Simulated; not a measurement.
Tuning the range parameter of LC-ωPBE so that −HOMO meets the ionisation energy; basis def2-SVP. System: SnEt(SiH3)3 (C₂H₁₄Si₃Sn). The state is a singlet with charge 0. Geometry: PBE-D4/def2-SVP. The ionised state is a doublet.

Geometry of the singlet:

```xyz
20

Sn   -0.4191    0.0980    0.1748
C     0.5933   -1.5572   -0.8652
C     2.0542   -1.2487   -1.1887
H     0.0024   -1.7610   -1.7818
H     0.4949   -2.4476   -0.2106
H     2.5440   -2.0982   -1.7123
H     2.1557   -0.3600   -1.8461
H     2.6489   -1.0447   -0.2738
Si   -2.8962   -0.4795    0.6523
H    -3.0001   -1.7072    1.5202
H    -3.6384   -0.7481   -0.6316
H    -3.5773    0.6606    1.3626
Si   -0.2792    2.2137   -1.3124
H    -0.9501    1.9766   -2.6413
H     1.1573    2.5873   -1.5761
H    -0.9530    3.3838   -0.6449
Si    0.8220    0.5623    2.4001
H     0.7753   -0.6465    3.2994
H     0.1959    1.7203    3.1318
H     2.2694    0.8964    2.1437
```

In the def2 sets Sn takes a core potential; there is no spin–orbit coupling.

```tsv
ω (1/bohr)	HOMO (eV)	LUMO (eV)	vertical IE (eV)	HOMO + IE (eV)
0.1	-7.83	0.28	8.74	0.91
0.15	-8.37	0.75	8.85	0.48
0.3	-9.45	1.49	9.18	-0.27
```

**Question.** Estimate the row for 0.2 bohr⁻¹.

**Answer.** 
| ω (1/bohr) | HOMO (eV) | LUMO (eV) | vertical IE (eV) | HOMO + IE (eV) |
| --- | --- | --- | --- | --- |
| 0.2 | -8.80 | 1.09 | 8.97 | 0.17 |

**Question.** Where does the tuning condition hold?

**Answer.** Near ω = 0.24 bohr⁻¹, by linear interpolation.

Time and hardware: 8 timed runs behind this (inputs of 20 atoms) took 4.8 to 29 s of wall time each (median 11 s), on 4 threads of Intel Xeon at 2.5 GHz. Launch command: `dft run in.yaml --threads 4 --pin off --events-out ev --progress --plain --max-ram 4787MiB`. The hosts were shared, so the times are rough. The program was a development build.
